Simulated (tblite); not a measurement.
Species: C11H10OS.
Bonds: C1–S2, S2–C3, C3–C4 (aromatic), C4–C5 (aromatic), C5–C6, C6–C7, C6–O8 (double), C5–C9 (aromatic), C9–C10 (aromatic), C10–C11 (aromatic), C11–C12, C12–C13 (double), C3–C11 (aromatic), C10–C13. Hydrogens: H14, H15, H16 on C1; H17 on C4; H18, H19, H20 on C7; H21 on C9; H22 on C12; H23 on C13.

Computed with GFN2-xTB (tblite), gas phase: L-BFGS steps from a force-field or distance-geometry start until the largest atomic force falls under 0.01 eV/Å.

Step 12: E = -975.5647 eV
```
atom  x, y, z in Å  |  force x, y, z in eV/Å
C1      3.0067    2.0916   -0.2569    0.021   0.015  -0.008
S2      1.5965    2.0514    0.8885   -0.021  -0.010  -0.023
C3      0.7466    0.6009    0.3310   -0.041   0.087  -0.001
C4     -0.6759    0.5839    0.4378   -0.025  -0.052   0.023
C5     -1.4347   -0.4828    0.0172    0.020  -0.005  -0.036
C6     -2.9169   -0.5171    0.1032    0.013  -0.006  -0.001
C7     -3.6152    0.6597    0.7385   -0.021   0.006   0.014
O8     -3.5430   -1.4633   -0.3246    0.003   0.035   0.018
C9     -0.8162   -1.6437   -0.5591   -0.018  -0.036   0.004
C10     0.5250   -1.6147   -0.6437    0.019   0.010  -0.020
C11     1.3163   -0.5072   -0.2040   -0.013  -0.006   0.023
C12     2.5425   -1.2739   -0.6077   -0.042   0.021  -0.013
C13     1.8028   -2.3151   -1.0244   -0.031  -0.003   0.013
H14     3.4815    3.0557   -0.1089    0.010   0.034  -0.008
H15     3.7155    1.3005   -0.0387   -0.038  -0.036   0.074
H16     2.6396    2.0087   -1.2752   -0.012  -0.019  -0.004
H17    -1.1456    1.4558    0.8668    0.048  -0.004  -0.012
H18    -4.6837    0.4627    0.7536   -0.033   0.004   0.001
H19    -3.4313    1.5659    0.1657    0.037  -0.008   0.009
H20    -3.2660    0.8076    1.7577    0.033   0.007  -0.016
H21    -1.4526   -2.4546   -0.8791    0.059   0.001   0.005
H22     3.5934   -1.0676   -0.5539    0.015   0.007  -0.021
H23     2.0101   -3.2774   -1.4452    0.017  -0.043  -0.022
```

Step 13: E = -975.5657 eV
```
atom  x, y, z in Å  |  force x, y, z in eV/Å
C1      3.0043    2.0914   -0.2564    0.022   0.011   0.001
S2      1.5912    2.0539    0.8870   -0.003  -0.012  -0.048
C3      0.7450    0.6017    0.3291    0.000   0.046  -0.006
C4     -0.6767    0.5831    0.4378   -0.009  -0.001   0.034
C5     -1.4346   -0.4831    0.0171    0.023  -0.010  -0.021
C6     -2.9156   -0.5161    0.1046    0.029  -0.006  -0.016
C7     -3.6130    0.6604    0.7388   -0.027   0.003   0.014
O8     -3.5411   -1.4615   -0.3243   -0.041  -0.011   0.003
C9     -0.8160   -1.6445   -0.5580   -0.020  -0.014  -0.005
C10     0.5249   -1.6148   -0.6446    0.028  -0.001  -0.008
C11     1.3161   -0.5073   -0.2046   -0.036   0.029   0.025
C12     2.5415   -1.2736   -0.6093   -0.005   0.024  -0.007
C13     1.8031   -2.3159   -1.0247   -0.038  -0.023  -0.004
H14     3.4800    3.0554   -0.1087    0.007   0.023  -0.010
H15     3.7103    1.2990   -0.0319   -0.042  -0.021   0.060
H16     2.6407    2.0064   -1.2764   -0.009  -0.019   0.022
H17    -1.1429    1.4574    0.8674    0.035  -0.030  -0.023
H18    -4.6806    0.4636    0.7538   -0.065  -0.002   0.000
H19    -3.4296    1.5652    0.1650    0.046   0.014   0.006
H20    -3.2649    0.8068    1.7576    0.047   0.023   0.008
H21    -1.4529   -2.4537   -0.8787    0.047  -0.023   0.000
H22     3.5928   -1.0680   -0.5563    0.010   0.011  -0.020
H23     2.0131   -3.2787   -1.4458    0.002  -0.012  -0.007
```

Step 14: E = -975.5666 eV
```
atom  x, y, z in Å  |  force x, y, z in eV/Å
C1      3.0026    2.0914   -0.2559    0.016   0.006   0.011
S2      1.5867    2.0559    0.8849    0.011   0.004  -0.056
C3      0.7436    0.6029    0.3272    0.008   0.035   0.008
C4     -0.6773    0.5825    0.4385    0.008   0.008   0.017
C5     -1.4341   -0.4837    0.0165    0.019   0.011   0.009
C6     -2.9140   -0.5152    0.1055   -0.005  -0.036  -0.037
C7     -3.6116    0.6610    0.7392   -0.022   0.000   0.010
O8     -3.5403   -1.4601   -0.3239   -0.043  -0.011   0.006
C9     -0.8159   -1.6455   -0.5571    0.012   0.005  -0.016
C10     0.5250   -1.6149   -0.6455    0.010  -0.004   0.013
C11     1.3150   -0.5065   -0.2045   -0.002  -0.021  -0.018
C12     2.5406   -1.2731   -0.6109   -0.003   0.008  -0.005
C13     1.8028   -2.3170   -1.0250   -0.016   0.008  -0.001
H14     3.4789    3.0555   -0.1087    0.005   0.008  -0.012
H15     3.7051    1.2972   -0.0249   -0.039  -0.005   0.044
H16     2.6416    2.0040   -1.2771   -0.002  -0.019   0.039
H17    -1.1400    1.4584    0.8676    0.008  -0.030  -0.018
H18    -4.6792    0.4643    0.7539   -0.065  -0.002   0.001
H19    -3.4272    1.5649    0.1645    0.043   0.023   0.008
H20    -3.2630    0.8067    1.7576    0.046   0.031   0.019
H21    -1.4522   -2.4535   -0.8783    0.025  -0.050  -0.007
H22     3.5924   -1.0681   -0.5588    0.001   0.014  -0.019
H23     2.0157   -3.2799   -1.4463   -0.014   0.015   0.006
```

**Question.** Estimate the geometry and energy of step 15. (The exact step hangs on the optimiser's Hessian estimate; all steps are aligned on step 14, rigid shifts and turns removed.)

**Answer.** E = -975.5673 eV, largest force 0.058 eV/Å
```
atom  x, y, z in Å  |  force x, y, z in eV/Å
C1      3.0014    2.0915   -0.2552    0.010   0.001   0.017
S2      1.5830    2.0578    0.8820    0.013   0.031  -0.045
C3      0.7425    0.6046    0.3258    0.035  -0.031  -0.008
C4     -0.6776    0.5818    0.4392    0.026   0.027   0.004
C5     -1.4332   -0.4839    0.0161   -0.011  -0.006   0.015
C6     -2.9129   -0.5150    0.1057   -0.029  -0.025  -0.027
C7     -3.6107    0.6615    0.7398   -0.013  -0.002   0.003
O8     -3.5403   -1.4592   -0.3235   -0.041  -0.022  -0.001
C9     -0.8155   -1.6462   -0.5566    0.003   0.014  -0.020
C10     0.5250   -1.6150   -0.6459    0.010  -0.012   0.023
C11     1.3141   -0.5064   -0.2048    0.007   0.005  -0.021
C12     2.5397   -1.2725   -0.6124    0.012  -0.004  -0.006
C13     1.8023   -2.3177   -1.0253    0.007   0.017  -0.005
H14     3.4781    3.0558   -0.1090    0.006  -0.003  -0.013
H15     3.6999    1.2956   -0.0179   -0.026   0.004   0.031
H16     2.6423    2.0016   -1.2770    0.005  -0.019   0.041
H17    -1.1374    1.4589    0.8675   -0.019  -0.022  -0.009
H18    -4.6791    0.4649    0.7541   -0.038   0.006   0.003
H19    -3.4244    1.5649    0.1643    0.033   0.016   0.017
H20    -3.2605    0.8070    1.7580    0.035   0.030   0.011
H21    -1.4511   -2.4543   -0.8782    0.014  -0.056  -0.009
H22     3.5921   -1.0680   -0.5614   -0.011   0.016  -0.018
H23     2.0177   -3.2807   -1.4467   -0.027   0.035   0.016
```

The energy changes by -0.0007 eV. The first-order estimate −F·Δx gives -0.0010 eV and the mean of the old and new forces, exact on a quadratic surface, -0.0007 eV. The step makes an angle of 64° with the force vector and moves no atom by more than 0.009 Å.

The cost below is that of the whole relaxation. Time: 1.6 s wall. Hardware: Intel Xeon Platinum 8488C, one thread, no GPU, shared host.
